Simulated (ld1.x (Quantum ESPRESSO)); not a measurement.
Pseudopotential generation for xenon (Xe): PAW, PBE, scalar-relativistic.

Input for ld1.x (Quantum ESPRESSO) 7.5:

```
&input
   title='Xe', zed=54., rel=1, dft='PBE', iswitch=3,
   config='[Kr] 4d10 5s2 5p5',
   nld=3, rlderiv=1.60, eminld=-17.0, emaxld=5.0, deld=0.04
 /
 &inputp
   pseudotype=3, lpaw=.true., tm=.true., lloc=-1, rcloc=1.40,
   nlcc=.true., rcore=0.85,
   which_augfun='BESSEL', rmatch_augfun=0.85,
   file_pseudopw='Xe.UPF', file_wfcaegen='ae.wfc', file_wfcncgen='nc.wfc', file_beta='beta', file_chi='chi', file_wfcusgen='us.wfc'
 /
6
4S  1  0   2.00   0.00  0.90  1.10  0.0
5S  2  0   2.00   0.00  0.90  1.10  0.0
4P  2  1   6.00   0.00  1.00  1.10  0.0
5P  3  1   5.00   0.00  1.00  1.10  0.0
4D  3  2  10.00   0.00  1.35  1.45  0.0
4D  3  2   0.00  -4.25  1.35  1.45  0.0
 &test
   configts(1)='4s2 4p6 4d10 5s2 5p5'
 /
```

Command:

```bash
ld1.x < Xe.in > Xe.out
```

Resulting log (shortened: banner, matrices, multipoles, cross overlaps and the repeated all-electron block are left out):

```
Program LD1 v.7.5
     --------------------------- All-electron run ----------------------------

     Xe
     scalar relativistic calculation

     atomic number is 54.00
     dft =PBE   lsd =0 sic =0 latt =0  beta=0.20 tr2=1.0E-14
     Exchange-correlation= PBE
                           (   1   4   3   4   0   0   0)
     mesh =1249 r(mesh) = 100.58629 a.u. xmin = -7.00 dx = 0.01250
     1 Ry =  13.60569312 eV, c = 137.03599908

     n l     nl                  e(Ry)          e(Ha)          e(eV)
     1 0     1S 1( 2.00)     -2527.1507     -1263.5754    -34383.6371
     2 0     2S 1( 2.00)      -393.9297      -196.9649     -5359.6869
     2 1     2P 1( 6.00)      -353.5340      -176.7670     -4810.0748
     3 0     3S 1( 2.00)       -81.1662       -40.5831     -1104.3226
     3 1     3P 1( 6.00)       -68.1214       -34.0607      -926.8395
     4 0     4S 1( 2.00)       -15.2528        -7.6264      -207.5255
     4 1     4P 1( 6.00)       -11.1225        -5.5612      -151.3291
     3 2     3D 1(10.00)       -48.7834       -24.3917      -663.7326
     4 2     4D 1(10.00)        -5.1022        -2.5511       -69.4189
     5 0     5S 1( 2.00)        -2.1372        -1.0686       -29.0775
     5 1     5P 1( 5.00)        -1.2501        -0.6250       -17.0079

     final scf error:  3.8E-15 reached in  19 iterations

     Etot =  -14893.687743 Ry,   -7446.843871 Ha, -202638.944900 eV

     Ekin =   15662.837161 Ry,    7831.418580 Ha,  213103.755846 eV
     Encl =  -36010.462006 Ry,  -18005.231003 Ha, -489947.295266 eV
     Eh   =    5826.467896 Ry,    2913.233948 Ha,   79273.134190 eV
     Exc  =    -372.530795 Ry,    -186.265397 Ha,   -5068.539670 eV

     normalization and overlap integrals

     s(1S/1S) =  1.000000  <r> =   0.0267  <r2> =    0.0010  r(max) =   0.0172
     s(2S/2S) =  1.000000  <r> =   0.1146  <r2> =    0.0155  r(max) =   0.0964
     s(2P/2P) =  1.000000  <r> =   0.1003  <r2> =    0.0123  r(max) =   0.0780
     s(3S/3S) =  1.000000  <r> =   0.3064  <r2> =    0.1073  r(max) =   0.2790
     s(3P/3P) =  1.000000  <r> =   0.3044  <r2> =    0.1074  r(max) =   0.2721
     s(4S/4S) =  1.000000  <r> =   0.7167  <r2> =    0.5799  r(max) =   0.6610
     s(4P/4P) =  1.000000  <r> =   0.7647  <r2> =    0.6658  r(max) =   0.6949
     s(3D/3D) =  1.000000  <r> =   0.2809  <r2> =    0.0933  r(max) =   0.2256
     s(4D/4D) =  1.000000  <r> =   0.8760  <r2> =    0.8957  r(max) =   0.7490
     s(5S/5S) =  1.000000  <r> =   1.8246  <r2> =    3.7536  r(max) =   1.6056
     s(5P/5P) =  1.000000  <r> =   2.1884  <r2> =    5.4546  r(max) =   1.8655

     ------------------------ End of All-electron run ------------------------

     --------------------- Generating PAW atomic setup --------------------

      Generating local potential from pseudized AE potential:
      Matching radius rcloc =   1.4000

      Local pseudo, rcloc= 1.399 Estimated cut-off energy=    12.48 Ry

      Computing core charge for nlcc:

       r > 0.86 : true rho core
       r < 0.86 : rho core = a sin(br)/r    a=   0.59  b=   3.37

      Integrated core pseudo-charge :   0.17
      Wfc-us  4S rcutus= 1.090  Estimated cut-off energy=    46.07 Ry
      Wfc-us  5S rcutus= 1.090  Estimated cut-off energy=    91.91 Ry
      Wfc-us  4P rcutus= 1.090  Estimated cut-off energy=    70.98 Ry
      Wfc-us  5P rcutus= 1.090  Estimated cut-off energy=   127.43 Ry
      Wfc-us  4D rcutus= 1.435  Estimated cut-off energy=    59.04 Ry
      Wfc-us  4D rcutus= 1.435  Estimated cut-off energy=    72.48 Ry

     Required augmentation: BESSEL   radius:    0.850000
     Suggested rho cutoff for augmentation: 134.42 Ry

     Estimated PAW energy = -972.953538 Ryd

     ------------------- End of pseudopotential generation -------------------

     Computing logarithmic derivative in   1.59566
     Computing logarithmic derivative in   1.59566
     Computing the partial wave expansion
     R is outside the sphere for l=    0 j= 0.00
     R is outside the sphere for l=    0 j= 0.00
     R is outside the sphere for l=    1 j= 0.00
     R is outside the sphere for l=    1 j= 0.00
     R is outside the sphere for l=    2 j= 0.00
     R is outside the sphere for l=    2 j= 0.00

     ---------------------- Testing the pseudopotential ----------------------

     Xe
     scalar relativistic calculation

     atomic number is 54.00   valence charge is 26.00
     dft = SLA  PW   PBX  PBC   lsd =0 sic =0 latt =0  beta=0.20 tr2=1.0E-14
     mesh =1249 r(mesh) = 100.58629 xmin = -7.00 dx = 0.01250

     n l     nl             e AE (Ry)        e PS (Ry)    De AE-PS (Ry)
     1 0     4S   1( 2.00)      -15.25284      -15.25213       -0.00071
     2 1     4P   1( 6.00)      -11.12248      -11.12179       -0.00069
     3 2     4D   1(10.00)       -5.10219       -5.10174       -0.00045
     2 0     5S   1( 2.00)       -2.13716       -2.13707       -0.00009
     3 1     5P   1( 5.00)       -1.25006       -1.24996       -0.00010

     eps = 9.3E-15  iter =  9

     Etot =  -14893.687743 Ry,   -7446.843871 Ha, -202638.944900 eV
     Etotps =  -972.953509 Ry,    -486.476755 Ha,  -13237.706873 eV

     Ekin =     837.335669 Ry,     418.667834 Ha,   11392.532147 eV
     Encl =   -1952.771712 Ry,    -976.385856 Ha,  -26568.812653 eV
     Ehrt =     515.016461 Ry,     257.508230 Ha,    7007.155916 eV
     Ecxc =    -372.533927 Ry,    -186.266963 Ha,   -5068.582282 eV
     (Ecc =      -0.130863 Ry,      -0.065432 Ha,      -1.780485 eV)

     ---------------------- End of pseudopotential test ----------------------
```

The ghost test of this file was not conclusive. Its overlap operator is not positive definite in a basis up to 400 Ry (lowest eigenvalue s -0.25), so the file is unfit for use: the generalised eigenproblem breaks down once the basis is large enough, and its test numbers describe a broken file.

Generation and configuration tests took about 4.3 s on one core of a shared server CPU.

Transferability test of the new file with ld1.x, input:

```
&input
   title='Xe', zed=54., rel=1, dft='PBE', iswitch=2,
   config='[Kr] 4d10 5s2 5p5'
 /
 &test
   file_pseudo='Xe.UPF', nconf=8,
   configts(1)='4s2 4p6 4d10 5s2 5p5',
   configts(2)='4s2 4p6 4d10 5s2 5p6',
   configts(3)='4s2 4p6 4d10 5s2 5p4',
   configts(4)='4s2 4p6 4d10 5s2 5p3',
   configts(5)='4s2 4p6 4d10 5s2 5p5.5',
   configts(6)='4s2 4p6 4d10 5s1 5p6',
   configts(7)='4s1 4p6 4d10 5s2 5p6',
   configts(8)='4s2 4p5 4d10 5s2 5p6'
 /
```

```bash
ld1.x < Xe.test.in > Xe.test.out
```

Pseudopotential blocks of its output, shortened (energy terms left out):

```
     ---------------------- Testing the pseudopotential ----------------------

     n l     nl             e AE (Ry)        e PS (Ry)    De AE-PS (Ry)
     1 0     4S   1( 2.00)      -15.25284      -15.25213       -0.00071
     2 1     4P   1( 6.00)      -11.12248      -11.12179       -0.00069
     3 2     4D   1(10.00)       -5.10219       -5.10174       -0.00045
     2 0     5S   1( 2.00)       -2.13716       -2.13707       -0.00009
     3 1     5P   1( 5.00)       -1.25006       -1.24996       -0.00010

     eps = 9.3E-15  iter =  9

     Etot =  -14893.687743 Ry,   -7446.843871 Ha, -202638.944900 eV
     Etotps =  -972.953509 Ry,    -486.476755 Ha,  -13237.706872 eV

     ---------------------- End of pseudopotential test ----------------------

          ---------------------- Testing the pseudopotential ----------------------

     n l     nl             e AE (Ry)        e PS (Ry)    De AE-PS (Ry)
     1 0     4S   1( 2.00)      -14.51286      -14.51211       -0.00075
     2 1     4P   1( 6.00)      -10.38300      -10.38218       -0.00082
     3 2     4D   1(10.00)       -4.36464       -4.36425       -0.00039
     2 0     5S   1( 2.00)       -1.45100       -1.45098       -0.00002
     3 1     5P   1( 6.00)       -0.60521       -0.60514       -0.00008

     eps = 2.9E-15  iter = 10

     Etot =  -14894.609192 Ry,   -7447.304596 Ha, -202651.481857 eV
     Etotps =  -973.875148 Ry,    -486.937574 Ha,  -13250.246397 eV
     dEtot_ae =      -0.921449 Ry
     dEtot_ps =      -0.921638 Ry,   Delta E=       0.000189 Ry

     ---------------------- End of pseudopotential test ----------------------

          ---------------------- Testing the pseudopotential ----------------------

     n l     nl             e AE (Ry)        e PS (Ry)    De AE-PS (Ry)
     1 0     4S   1( 2.00)      -16.08283      -16.08226       -0.00057
     2 1     4P   1( 6.00)      -11.95149      -11.95107       -0.00043
     3 2     4D   1(10.00)       -5.92763       -5.92716       -0.00046
     2 0     5S   1( 2.00)       -2.88865       -2.88848       -0.00017
     3 1     5P   1( 4.00)       -1.95736       -1.95726       -0.00009

     eps = 5.5E-15  iter = 10

     Etot =  -14892.089090 Ry,   -7446.044545 Ha, -202617.194117 eV
     Etotps =  -971.354500 Ry,    -485.677250 Ha,  -13215.951235 eV
     dEtot_ae =       1.598653 Ry
     dEtot_ps =       1.599010 Ry,   Delta E=      -0.000357 Ry

     ---------------------- End of pseudopotential test ----------------------

          ---------------------- Testing the pseudopotential ----------------------

     n l     nl             e AE (Ry)        e PS (Ry)    De AE-PS (Ry)
     1 0     4S   1( 2.00)      -16.98859      -16.98828       -0.00030
     2 1     4P   1( 6.00)      -12.85571      -12.85571        0.00001
     3 2     4D   1(10.00)       -6.82643       -6.82604       -0.00040
     2 0     5S   1( 2.00)       -3.69193       -3.69169       -0.00025
     3 1     5P   1( 3.00)       -2.71470       -2.71465       -0.00005

     eps = 4.7E-15  iter = 10

     Etot =  -14889.757517 Ry,   -7444.878759 Ha, -202585.471456 eV
     Etotps =  -969.022336 Ry,    -484.511168 Ha,  -13184.220533 eV
     dEtot_ae =       3.930226 Ry
     dEtot_ps =       3.931173 Ry,   Delta E=      -0.000948 Ry

     ---------------------- End of pseudopotential test ----------------------

          ---------------------- Testing the pseudopotential ----------------------

     n l     nl             e AE (Ry)        e PS (Ry)    De AE-PS (Ry)
     1 0     4S   1( 2.00)      -14.87037      -14.86963       -0.00074
     2 1     4P   1( 6.00)      -10.74032      -10.73954       -0.00077
     3 2     4D   1(10.00)       -4.72118       -4.72076       -0.00042
     2 0     5S   1( 2.00)       -1.78474       -1.78469       -0.00005
     3 1     5P   1( 5.50)       -0.91877       -0.91868       -0.00009

     eps = 8.7E-16  iter = 11

     Etot =  -14894.229107 Ry,   -7447.114554 Ha, -202646.310534 eV
     Etotps =  -973.494990 Ry,    -486.747495 Ha,  -13245.074092 eV
     dEtot_ae =      -0.541364 Ry
     dEtot_ps =      -0.541481 Ry,   Delta E=       0.000117 Ry

     ---------------------- End of pseudopotential test ----------------------

          ---------------------- Testing the pseudopotential ----------------------

     n l     nl             e AE (Ry)        e PS (Ry)    De AE-PS (Ry)
     1 0     4S   1( 2.00)      -15.35367      -15.35250       -0.00117
     2 1     4P   1( 6.00)      -11.22229      -11.22085       -0.00144
     3 2     4D   1(10.00)       -5.19813       -5.19740       -0.00073
     2 0     5S   1( 1.00)       -2.19052       -2.19055        0.00002
     3 1     5P   1( 6.00)       -1.29223       -1.29207       -0.00016

     eps = 5.0E-15  iter = 13

     Etot =  -14892.795053 Ry,   -7446.397526 Ha, -202626.799228 eV
     Etotps =  -972.060649 Ry,    -486.030324 Ha,  -13225.558886 eV
     dEtot_ae =       0.892690 Ry
     dEtot_ps =       0.892861 Ry,   Delta E=      -0.000170 Ry

     ---------------------- End of pseudopotential test ----------------------

          ---------------------- Testing the pseudopotential ----------------------

     n l     nl             e AE (Ry)        e PS (Ry)    De AE-PS (Ry)
     1 0     4S   1( 1.00)      -15.96810      -15.96974        0.00164
     2 1     4P   1( 6.00)      -11.80048      -11.80281        0.00233
     3 2     4D   1(10.00)       -5.70343       -5.70256       -0.00087
     2 0     5S   1( 2.00)       -2.30277       -2.30200       -0.00077
     3 1     5P   1( 6.00)       -1.35799       -1.35800        0.00001

     eps = 5.3E-15  iter = 18

     Etot =  -14879.387583 Ry,   -7439.693792 Ha, -202444.381318 eV
     Etotps =  -958.645574 Ry,    -479.322787 Ha,  -13043.037500 eV
     dEtot_ae =      14.300160 Ry
     dEtot_ps =      14.307935 Ry,   Delta E=      -0.007775 Ry

     ---------------------- End of pseudopotential test ----------------------

          ---------------------- Testing the pseudopotential ----------------------

     n l     nl             e AE (Ry)        e PS (Ry)    De AE-PS (Ry)
     1 0     4S   1( 2.00)      -15.93022      -15.93267        0.00245
     2 1     4P   1( 5.00)      -11.76644      -11.76990        0.00346
     3 2     4D   1(10.00)       -5.67557       -5.67552       -0.00004
     2 0     5S   1( 2.00)       -2.30091       -2.30010       -0.00081
     3 1     5P   1( 6.00)       -1.35718       -1.35729        0.00011

     eps = 2.8E-15  iter = 20

     Etot =  -14883.553594 Ry,   -7441.776797 Ha, -202501.062779 eV
     Etotps =  -962.810701 Ry,    -481.405351 Ha,  -13099.706940 eV
     dEtot_ae =      10.134149 Ry
     dEtot_ps =      10.142808 Ry,   Delta E=      -0.008659 Ry

     ---------------------- End of pseudopotential test ----------------------
```
